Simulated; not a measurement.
Isoelectronic series with 39 electrons, all held in the configuration [Kr] 4d3, which need not be the ground one along the series. All-electron calculation, Dirac Kohn-Sham, LDA (Slater exchange, Perdew-Wang correlation), spin-unpolarised, spherical densities, finite nucleus; open shells fill j = l - 1/2 first; Fermi nuclear charge, rms radius of each element as measured or else 0.836 A^(1/3) + 0.57 fm. Program: a radial shooting solver on a logarithmic mesh with Libxc functionals. Total energies (hartree) and orbital eigenvalues (Ry) (* marks an orbital that is empty in some or all of the ions):

[
 {"ion": "W35+", "E (hartree)": "-15457.2894", "4d5/2*": "-107.6577", "4d3/2": "-109.0712", "4p3/2": "-120.6720", "4p1/2": "-127.3162"},
 {"ion": "Ir38+", "E (hartree)": "-16976.3938", "4d5/2*": "-124.2679", "4d3/2": "-126.0258", "4p3/2": "-138.4749", "4p1/2": "-146.7379"},
 {"ion": "Hg41+", "E (hartree)": "-18582.6627", "4d5/2*": "-142.0213", "4d3/2": "-144.1827", "4p3/2": "-157.4874", "4p1/2": "-167.6727"},
 {"ion": "Bi44+", "E (hartree)": "-20279.5935", "4d5/2*": "-160.9190", "4d3/2": "-163.5493", "4p3/2": "-177.7179", "4p1/2": "-190.1753"},
 {"ion": "Rn47+", "E (hartree)": "-22070.8101", "4d5/2*": "-180.9626", "4d3/2": "-184.1342", "4p3/2": "-199.1758", "4p1/2": "-214.3076"},
 {"ion": "Ac50+", "E (hartree)": "-23961.4880", "4d5/2*": "-202.1533", "4d3/2": "-205.9462", "4p3/2": "-221.8705", "4p1/2": "-240.1408"},
 {"ion": "U53+", "E (hartree)": "-25955.4311", "4d5/2*": "-224.4934", "4d3/2": "-228.9956", "4p3/2": "-245.8131", "4p1/2": "-267.7556"},
 {"ion": "Am56+", "E (hartree)": "-28059.6275", "4d5/2*": "-247.9847", "4d3/2": "-253.2924", "4p3/2": "-271.0141", "4p1/2": "-297.2464"},
 {"ion": "Cf59+", "E (hartree)": "-30281.0874", "4d5/2*": "-272.6291", "4d3/2": "-278.8473", "4p3/2": "-297.4851", "4p1/2": "-328.7224"},
 {"ion": "Md62+", "E (hartree)": "-32626.0104", "4d5/2*": "-298.4293", "4d3/2": "-305.6726", "4p3/2": "-325.2388", "4p1/2": "-362.3085"},
 {"ion": "Rf65+", "E (hartree)": "-35103.7749", "4d5/2*": "-325.3874", "4d3/2": "-333.7801", "4p3/2": "-354.2878", "4p1/2": "-398.1538"},
 {"ion": "Bh68+", "E (hartree)": "-37725.6167", "4d5/2*": "-353.5052", "4d3/2": "-363.1822", "4p3/2": "-384.6447", "4p1/2": "-436.4359"},
 {"ion": "Ds71+", "E (hartree)": "-40501.9923", "4d5/2*": "-382.7856", "4d3/2": "-393.8926", "4p3/2": "-416.3240", "4p1/2": "-477.3617"},
 {"ion": "Lv77+", "E (hartree)": "-46584.8232", "4d5/2*": "-444.8391", "4d3/2": "-459.2896", "4p3/2": "-483.7024", "4p1/2": "-568.2271"}
]

Timing: 14 timed runs behind this took 0.13 to 5.5 s of wall time each (median 0.14 s), on one thread of Arm Neoverse N1. The hosts were shared with other jobs, which can slow a run.
